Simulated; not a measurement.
```yaml
crystal:
  periodic: [false, false, false]
  atoms:
    - {symbol: Cr, position_ang: [0.007920, -0.009346, 0.000292]}
    - {symbol: N, position_ang: [0.020402, 0.037858, 2.175773]}
    - {symbol: C, position_ang: [0.747532, 1.253794, 2.597135]}
    - {symbol: C, position_ang: [-1.362018, 0.076848, 2.702662]}
    - {symbol: C, position_ang: [0.697101, -1.152063, 2.738603]}
    - {symbol: H, position_ang: [0.773481, 1.314215, 3.701389]}
    - {symbol: H, position_ang: [0.238796, 2.139258, 2.192831]}
    - {symbol: H, position_ang: [1.774527, 1.210524, 2.208873]}
    - {symbol: H, position_ang: [-1.865706, 0.984949, 2.349810]}
    - {symbol: H, position_ang: [-1.908703, -0.803939, 2.338823]}
    - {symbol: H, position_ang: [-1.336361, 0.067070, 3.808563]}
    - {symbol: H, position_ang: [0.161463, -2.055993, 2.420916]}
    - {symbol: H, position_ang: [1.728963, -1.198206, 2.369734]}
    - {symbol: H, position_ang: [0.694647, -1.085263, 3.842613]}
    - {symbol: N, position_ang: [-0.016698, -0.028942, -2.175962]}
    - {symbol: C, position_ang: [0.683000, 1.184866, -2.647426]}
    - {symbol: C, position_ang: [0.670254, -1.224704, -2.713663]}
    - {symbol: C, position_ang: [-1.407956, -0.028730, -2.679560]}
    - {symbol: H, position_ang: [0.717232, 1.194904, -3.753286]}
    - {symbol: H, position_ang: [1.708353, 1.185742, -2.250711]}
    - {symbol: H, position_ang: [0.149048, 2.074581, -2.287331]}
    - {symbol: H, position_ang: [1.719023, -1.222693, -2.393185]}
    - {symbol: H, position_ang: [0.178814, -2.127850, -2.328227]}
    - {symbol: H, position_ang: [0.614637, -1.211510, -3.818306]}
    - {symbol: H, position_ang: [-1.922876, -0.924353, -2.306911]}
    - {symbol: H, position_ang: [-1.930996, 0.864693, -2.317923]}
    - {symbol: H, position_ang: [-1.400884, -0.038018, -3.785620]}
    - {symbol: Cl, position_ang: [2.256118, -0.354267, -0.013203]}
    - {symbol: Cl, position_ang: [-1.317420, 1.855460, -0.016905]}
    - {symbol: Cl, position_ang: [-1.071681, -1.978873, 0.040195]}
basis:
  gaussian: {orbitals: 6-31G}
magnetization: {spin_polarized: true, initial_magnetization: 5}
hamiltonian: {xc: {name: rPW86-PBE}, dispersion: d3bjatm}
output: {forces: true}
```

```sh
$ dft run in.yaml --threads 2 --pin off --events-out ev --progress --plain --max-ram 20480MiB --backend cuda --devices 0, --max-vram 18GiB
```

It prints (some lines left out):

```
Functional definition: rPW86-PBE
3044 factors; their error is unknown
mean field evaluation 1: about -75526.9435 eV, gradient 6.9e1 eV
mean field evaluation 2: about -75318.2478 eV, gradient 1.7e2 eV
mean field evaluation 4: about -75303.7216 eV, gradient 2.6e2 eV
mean field evaluation 8: about -75549.6526 eV, gradient 5.1e-1 eV
mean field evaluation 16: about -75549.6821 eV, gradient 8.0e-3 eV
mean field evaluation 32: about -75548.8657 eV, gradient 4.8e0 eV
mean field evaluation 64: about -75549.5759 eV, gradient 3.2e0 eV
mean field evaluation 96: about -75547.3203 eV, gradient 4.0e0 eV
mean field -75549.68208961 eV, -2776.3996073794 hartree, gradient 2.1e-6 eV, S^2 8.762166; 10 other end points of the search recorded, 0 dependent functions left out
reference -75549.68226206 eV, -2776.3996137167 hartree; 74, 69 occupied and 102, 107 virtual orbitals, 3044 factors
Total energy: -75550.94639425 eV, -2776.4460697179 hartree
Atom 0 at     0.007920    -0.009346     0.000292 Å, force     0.248204     1.051287    -0.024362 eV/Å
Atom 1 at     0.020402     0.037858     2.175773 Å, force    -0.001126     0.002745    -0.055621 eV/Å
Atom 2 at     0.747532     1.253794     2.597135 Å, force     0.461499     0.714631     0.084471 eV/Å
Atom 3 at    -1.362018     0.076848     2.702662 Å, force    -0.822179     0.039627     0.193801 eV/Å
Atom 4 at     0.697101    -1.152063     2.738603 Å, force     0.390004    -0.743391     0.190637 eV/Å
Atom 5 at     0.773481     1.314215     3.701389 Å, force    -0.007241     0.058984     0.020811 eV/Å
Atom 6 at     0.238796     2.139258     2.192831 Å, force     0.072930     0.002800     0.039170 eV/Å
Atom 7 at     1.774527     1.210524     2.208873 Å, force    -0.066444     0.057794     0.059827 eV/Å
Atom 8 at    -1.865706     0.984949     2.349810 Å, force    -0.006112    -0.073205     0.058361 eV/Å
Atom 9 at    -1.908703    -0.803939     2.338823 Å, force    -0.032518     0.059725     0.058455 eV/Å
Atom 10 at    -1.336361     0.067070     3.808563 Å, force    -0.060808    -0.023391     0.000001 eV/Å
Atom 11 at     0.161463    -2.055993     2.420916 Å, force     0.063704     0.031605     0.069880 eV/Å
Atom 12 at     1.728963    -1.198206     2.369734 Å, force    -0.045578    -0.053936     0.067774 eV/Å
Atom 13 at     0.694647    -1.085263     3.842613 Å, force     0.058831    -0.047337     0.008616 eV/Å
Atom 14 at    -0.016698    -0.028942    -2.175962 Å, force     0.031338     0.001363     0.060993 eV/Å
Atom 15 at     0.683000     1.184866    -2.647426 Å, force     0.403469     0.733364    -0.124976 eV/Å
Atom 16 at     0.670254    -1.224704    -2.713663 Å, force     0.434181    -0.710259    -0.190967 eV/Å
Atom 17 at    -1.407956    -0.028730    -2.679560 Å, force    -0.854865    -0.025388    -0.156167 eV/Å
Atom 18 at     0.717232     1.194904    -3.753286 Å, force     0.046066     0.029946    -0.014015 eV/Å
Atom 19 at     1.708353     1.185742    -2.250711 Å, force    -0.041693     0.063849    -0.046502 eV/Å
Atom 20 at     0.149048     2.074581    -2.287331 Å, force     0.081015    -0.033761    -0.048558 eV/Å
Atom 21 at     1.719023    -1.222693    -2.393185 Å, force    -0.060977    -0.036449    -0.061301 eV/Å
Atom 22 at     0.178814    -2.127850    -2.328227 Å, force     0.060111     0.005165    -0.061701 eV/Å
Atom 23 at     0.614637    -1.211510    -3.818306 Å, force     0.014727    -0.077956    -0.002361 eV/Å
Atom 24 at    -1.922876    -0.924353    -2.306911 Å, force    -0.010495     0.076001    -0.079167 eV/Å
Atom 25 at    -1.930996     0.864693    -2.317923 Å, force    -0.032206    -0.068770    -0.059281 eV/Å
Atom 26 at    -1.400884    -0.038018    -3.785620 Å, force    -0.053823     0.032411    -0.006781 eV/Å
Atom 27 at     2.256118    -0.354267    -0.013203 Å, force     2.097075    -0.275704    -0.042329 eV/Å
Atom 28 at    -1.317420     1.855460    -0.016905 Å, force    -1.068956     1.593910     0.004727 eV/Å
Atom 29 at    -1.071681    -1.978873     0.040195 Å, force    -1.298132    -2.385659     0.056566 eV/Å
Dipole moment:     0.040271     0.119395    -0.001434 e Å
```

Run time 18 s (2 threads of AMD EPYC 7R13 on a shared host and a share (18 GiB) of an NVIDIA H100 80GB HBM3), peak host memory 1.3 GiB.

The 6-31G sets use Cartesian d functions.
